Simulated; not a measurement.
A set of 12 reactions (isomerisation), with CCSD(T)/CBS values in kJ/mol:

```
                                reaction      ΔE
      `OC1(Cl)C[SiH2]1` → `Cl[SiH]1CCO1`  -339.6
    `FC[S][GaH2]` → `[CH3][Ga]([F])[SH]`  -237.9
                 `CCC(=N)F` → `C/C=N/CF`    64.6
           `CO[SiH]F`• → `C[SiH]([O])F`•     2.2
    `[AlH2][O]C[SeH]` → `C[O][AlH][SeH]`  -143.0
        `CSC1O[SiH2]1` → `COC([SiH3])=S`    52.7
 `CO[SiH2][SiH2]Cl` → `O[SiH2]C[SiH2]Cl`  -122.2
    `OC1(Cl)C[SiH2]1` → `O[SiH2]/C=C/Cl`  -219.8
     `[SiH3][SiH2]SS` → `[SiH3]S[SiH2]S`  -163.3
               `CC(O)(O)Cl` → `COC(O)Cl`    65.5
          `C[SiH2]C(C)F` → `CC[SiH](C)F`  -237.9
`N[SiH2][SiH](N)F` → `N[Si](N)(F)[SiH3]`   -34.0
```

Calculated with an electronic-structure code (gas phase, PBE0-D4/def2-TZVP geometries, no zero-point term in ΔE). CBS: MP2 limit from def2 TZ/QZ plus the TZ coupled-cluster correction, frozen cores. This one scheme is used for every species. Double bonds are as drawn, so ΔE can hold a change between cis and trans. DFT in def2-TZVPP. B3LYP here is the variant with VWN-RPA as its local correlation; programs differ in this. No spin–orbit coupling; open shells (•) take unrestricted orbitals. For Ga, Se outer-core shells are correlated without core-valence functions, which leaves a few kJ/mol of doubt a bond. Scalar relativity is left out up to krypton. Each species was taken in one conformer, which may not be the lowest. Close contacts that the SMILES don't draw, and that count in the energies: Se···Al 2.66 Å in `[AlH2][O]C[SeH]`.

Problem. Give the mean, mean absolute and largest difference (level minus CCSD(T)/CBS, kJ/mol) for: r2SCAN-D4, PBE0-D4, B3LYP-D4, B2PLYP, PBE, r2SCAN, MP2/def2-TZVPP, SCS-MP2/def2-TZVPP, CCSD/def2-TZVPP, CCSD(T)/def2-TZVPP, HF/def2-QZVPP, MP2/def2-QZVPP, HF/CBS(def2), CCSD/CBS(def2). (An estimate is asked.)

Solution. The program gave:
```json
{"level": "r2SCAN-D4", "mean": "3.2", "mean absolute": "6.4", "largest": "13.7"}
{"level": "PBE0-D4", "mean": "7.0", "mean absolute": "8.2", "largest": "24.5"}
{"level": "B3LYP-D4", "mean": "2.0", "mean absolute": "7.5", "largest": "-15.6"}
{"level": "B2PLYP", "mean": "-0.7", "mean absolute": "3.9", "largest": "-9.7"}
{"level": "PBE", "mean": "11.4", "mean absolute": "14.0", "largest": "28.7"}
{"level": "r2SCAN", "mean": "3.3", "mean absolute": "6.4", "largest": "13.5"}
{"level": "MP2/def2-TZVPP", "mean": "-1.5", "mean absolute": "7.0", "largest": "22.7"}
{"level": "SCS-MP2/def2-TZVPP", "mean": "-2.1", "mean absolute": "4.5", "largest": "11.7"}
{"level": "CCSD/def2-TZVPP", "mean": "-2.5", "mean absolute": "3.3", "largest": "-9.1"}
{"level": "CCSD(T)/def2-TZVPP", "mean": "-0.7", "mean absolute": "2.2", "largest": "-7.9"}
{"level": "HF/def2-QZVPP", "mean": "-13.8", "mean absolute": "17.4", "largest": "-50.0"}
{"level": "MP2/def2-QZVPP", "mean": "-1.2", "mean absolute": "8.3", "largest": "25.6"}
{"level": "HF/CBS(def2)", "mean": "-13.8", "mean absolute": "17.4", "largest": "-49.7"}
{"level": "CCSD/CBS(def2)", "mean": "-1.8", "mean absolute": "2.7", "largest": "-6.5"}
```

The largest T1 diagnostic in the set is 0.017, for `COC([SiH3])=S` (customary mark 0.02).

CCSD(T)/CBS is a level of theory with its own doubt, and the functionals carry their triple-zeta basis error, so these figures describe this set and don't rank the functionals.

Wall-clock times of runs on species here (8 to 14 atoms): PBE0-D4/def2-TZVPP single point (23 runs), 1.3 to 12 s each on 2 to 4 threads; B3LYP-D4/def2-TZVPP single point (23 runs), 2.1 to 15 s each on 2 to 4 threads; MP2/def2-QZVPP single point (22 runs), 10 to 30 s each on 4 threads; PBE0-D4/def2-TZVP relaxation (23 runs), 8 to 90 s each on 2 to 4 threads; PBE0-D4/def2-TZVP vibrational analysis (17 runs), 54 s to 3.3 min each on 2 to 4 threads; CCSD(T)/def2-TZVPP single point (23 runs), 12 s to 5 min each on 2 to 4 threads, plus one NVIDIA H100 GPU for one of the runs. They ran on various AMD EPYC, Arm Neoverse and Intel Xeon processors (where recorded). Some hosts and some GPUs were shared, and the program was a development build.
